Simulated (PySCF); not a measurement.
**Relativistic terms along the 14-electron series**

Hartree-Fock calculated with PySCF 2.14 for the closed shells 1s1/2, 2s1/2, 2p1/2, 2p3/2, 3s1/2, 3p1/2, each ion in its own even-tempered s, p basis with a Gaussian nucleus. DC is four-component Dirac-Coulomb; Gaunt and Breit enter at first order (for levels, after relaxing the spinors in their mean field); X2C-1e keeps the bare 1/r₁₂; QED is absent.

```json
{"ion": "Sr²⁴⁺", "E(DC) (hartree)": "-2801.134", "X2C-1e − DC (hartree)": "0.5040", "Gaunt (hartree)": "1.758", "Breit (hartree)": "1.602"}
{"ion": "Ru³⁰⁺", "E(DC) (hartree)": "-3858.318", "X2C-1e − DC (hartree)": "0.7955", "Gaunt (hartree)": "2.839", "Breit (hartree)": "2.583"}
{"ion": "In³⁵⁺", "E(DC) (hartree)": "-4878.698", "X2C-1e − DC (hartree)": "1.113", "Gaunt (hartree)": "4.033", "Breit (hartree)": "3.667"}
{"ion": "Xe⁴⁰⁺", "E(DC) (hartree)": "-6030.717", "X2C-1e − DC (hartree)": "1.510", "Gaunt (hartree)": "5.535", "Breit (hartree)": "5.032"}
{"ion": "Nd⁴⁶⁺", "E(DC) (hartree)": "-7594.786", "X2C-1e − DC (hartree)": "2.108", "Gaunt (hartree)": "7.810", "Breit (hartree)": "7.099"}
{"ion": "Dy⁵²⁺", "E(DC) (hartree)": "-9368.077", "X2C-1e − DC (hartree)": "2.865", "Gaunt (hartree)": "10.68", "Breit (hartree)": "9.710"}
{"ion": "W⁶⁰⁺", "E(DC) (hartree)": "-12083.289", "X2C-1e − DC (hartree)": "4.178", "Gaunt (hartree)": "15.60", "Breit (hartree)": "14.20"}
{"ion": "Fr⁷³⁺", "E(DC) (hartree)": "-17465.079", "X2C-1e − DC (hartree)": "7.345", "Gaunt (hartree)": "26.98", "Breit (hartree)": "24.60"}
{"ion": "No⁸⁸⁺", "E(DC) (hartree)": "-25532.362", "X2C-1e − DC (hartree)": "13.69", "Gaunt (hartree)": "47.44", "Breit (hartree)": "43.44"}
```

Estimate the missing row, Hg⁶⁶⁺.

The calculation gives E(DC) (hartree) -14407.022; X2C-1e − DC (hartree) 5.452; Gaunt (hartree) 20.27; Breit (hartree) 18.46.

With what power of Z does each term grow between Z = 44 and Z = 102?

X2C-1e − DC: 3.38; Gaunt: 3.35; Breit: 3.36. One-electron relativistic terms scale as Z⁴α² at low Z and faster as Zα grows; two-electron ones (picture change, Gaunt, Breit) as Z³α².

Cost: 10 timed runs behind this took 1.8 to 4 min of wall time each (median 2.4 min), on one thread of various Arm Neoverse and Intel Xeon processors. The hosts were shared with other jobs, which can slow a run.
